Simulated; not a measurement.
C3H6Si can be A, `C=C1C[SiH2]1`, or B, `C#CC[SiH3]`.

Program: an electronic-structure code. Geometries: PBE0-D4/def2-TZVP. ΔE: electronic, gas phase. CCSD(T)/CBS is the MP2 limit (def2-TZVPP, def2-QZVPP) plus CCSD(T) − MP2 in def2-TZVPP, frozen cores. DFT in def2-TZVPP. B3LYP here is the variant with VWN-RPA as its local correlation; programs differ in this.

Problem. Which isomer does CCSD(T)/CBS put lower? Give the gap. (An estimate is asked.)

Solution. The program gave: B, by 25.7 kJ/mol.

Problem. Give E(B) − E(A) in kJ/mol with PBE0-D4, BLYP-D4, B3LYP-D4, LDA (SPW92), ωB97M-V, r2SCAN-D4, B3LYP. (Estimate.)

Solution. Computed: PBE0-D4 -2.8, BLYP-D4 -21.0, B3LYP-D4 -21.8, LDA (SPW92) 14.4, ωB97M-V -18.9, r2SCAN-D4 -6.5, B3LYP -23.1. The order is the other way round with LDA (SPW92).

Problem. Does the order hold for the free energy at 298.15 K (harmonic terms from PBE0-D4)? (Estimate.)

Solution. Computed: Yes: G(B) − G(A) = -35.9 kJ/mol.

Largest T1 diagnostic: 0.012.

From BLYP to BHLYP (50 % exact exchange), in def2-TZVPP and without D4, E(B) − E(A) moves by −5.5 kJ/mol. In def2-TZVPP, CCSD(T) changes the Hartree–Fock value by +26.9 kJ/mol (the triples alone add +3.7 kJ/mol) and MP2 changes it by +22.0 kJ/mol.

Wall-clock times of runs on species here (10 atoms): BLYP-D4/def2-TZVPP single point (2 runs), 1.7 to 2.3 s each; PBE0-D4/def2-TZVP vibrational analysis (2 runs), 1.9 to 2.2 min each. They ran on 2 threads of AMD EPYC 9R14 or Arm Neoverse V2. The hosts were shared with other jobs. The program was a development build.
